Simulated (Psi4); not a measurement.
Input for Psi4:
```
memory 2 GB

molecule mol {
0 2
C     0.396151   -1.174350   -0.084888
C     1.240978   -0.032108    0.326620
C     0.194192    1.084667    0.468207
O    -0.887678    0.728507   -0.370763
C    -0.958897   -0.684026   -0.414391
H     0.714748   -2.191014   -0.177268
H     1.789177   -0.209311    1.255893
H     1.984237    0.218715   -0.443459
H     0.548553    2.065418    0.148850
H    -0.148256    1.150240    1.512206
H    -1.307590   -0.976372   -1.414353
H    -1.713993   -1.050833    0.310948
}

set {
  basis sto-3g
  reference uhf
  puream true
}

energy('mp2')
print_variables()
```

**Question.** What number of basis functions does MP2/STO-3G (Psi4) give?

**Answer.** 32

**Question.** Estimate the MP2 correlation energy that MP2/STO-3G returns for this input.

**Answer.** -0.2191 Eh

**Question.** Estimate the SCF-reference <S^2> that MP2/STO-3G returns for this input.

**Answer.** 0.766

**Question.** What nuclear repulsion energy does MP2/STO-3G give?

**Answer.** 182.3724 Eh

**Question.** Give the total energy at the level MP2/STO-3G.

**Answer.** -227.7285 Eh

These values belong to the state on which the SCF converged, which isn't shown to be the lowest.
